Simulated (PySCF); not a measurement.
HBCl$_{2}$S, singlet, geometry from GFN2-xTB; HF/6-31G*, IEF-PCM(water) run with PySCF.

This input is right and runs as meant.

Here is a job for PySCF.
```python
from pyscf import gto, scf, solvent

mol = gto.M(
    atom='''
B     0.02336701   -0.01365887    0.00622068
Cl    1.61108875   -0.65022233   -0.19694015
Cl   -0.83184371   -0.30875348    1.48527007
S    -0.71787162    0.94782394   -1.32506760
H    -1.87805486    1.20570022   -0.73163047
''',
    basis='6-31g*',
    verbose=3,
)

mf = scf.RHF(mol)
mf = mf.PCM()
mf.with_solvent.method = 'IEF-PCM'
mf.with_solvent.eps = 78.3553
mf.kernel()
```

It converges to -1341.85249 Eh.

Edit:
```diff
 mf = mf.PCM()
-mf.with_solvent.method = 'IEF-PCM'
+mf.with_solvent.method = 'IEFPCM-SMD'
 mf.with_solvent.eps = 78.3553
```

Problem. What happens when this is run?

Solution. The model's name is misspelt. The run stops with an error: `RuntimeError: Unknown implicit solvent model: IEFPCM-SMD`.

Edit:
```diff
 mf = scf.RHF(mol)
-mf = mf.PCM()
-mf.with_solvent.method = 'IEF-PCM'
-mf.with_solvent.eps = 78.3553
+mf.PCM()
 mf.kernel()
```

Problem. Predict the outcome of the edited job.

Solution. mf.PCM() returns a new object, which wasn't kept. The run ends without an error, but with the wrong result: -1341.84837 Eh against -1341.85249 Eh for the correct input (2.59 kcal/mol).
